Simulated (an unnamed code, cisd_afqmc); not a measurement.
Species: SiHBr, charge 0, singlet. SiHBr (SMILES [SiH]Br).
B3LYP-D3(BJ)/def2-TZVP minimum from the unnamed code:
```
Si
H 1 1.5241
Br 1 2.2668 2 94.17
```

Total energies in def2-SVP, 12 correlated electrons, 19 frozen orbitals. Radicals and triplets start from unrestricted determinants; spin-orbit coupling is neglected. Correlated methods leave the cores frozen (noble-gas shells, and filled d and f shells in the p block). No relativity. The Monte Carlo rows (phaseless AFQMC, CISD trial, step 0.005/hartree) carry one-sigma bars that omit the constraint's bias. Outlying blocks are dropped, and bars are widened where a walk drifts. Over all cases where full CI ran beside it in this data, AFQMC minus full CI had a median of +0.1 mEh and passed +0.4 mEh in a tenth of the cases. Spin-orbit terms, left out, reach several kcal/mol for Br and I, and more for heavier atoms. The restricted determinant of HBrSi ([SiH]Br, singlet) is unstable towards broken spin symmetry in at least one set run.

```tsv
method	program	energy (Eh)	minus CCSDTQ (mEh)
HF	unnamed code	-2861.51393	236.70
MP2	unnamed code	-2861.71292	37.71
CCSD	unnamed code	-2861.74299	7.64
CCSD(T)	unnamed code	-2861.74935	1.29
CCSDT(Q)	unnamed code	-2861.75065	-0.02
CCSDTQ	unnamed code	-2861.75063	0.00
AFQMC/CISD	cisd_afqmc	-2861.7502 ± 0.0002	0.4 ± 0.2
```

Rough core times of the unnamed code's runs on a shared machine: CCSD(T) under 20 s, CCSDT(Q) under 20 s, CCSDTQ 7 min.
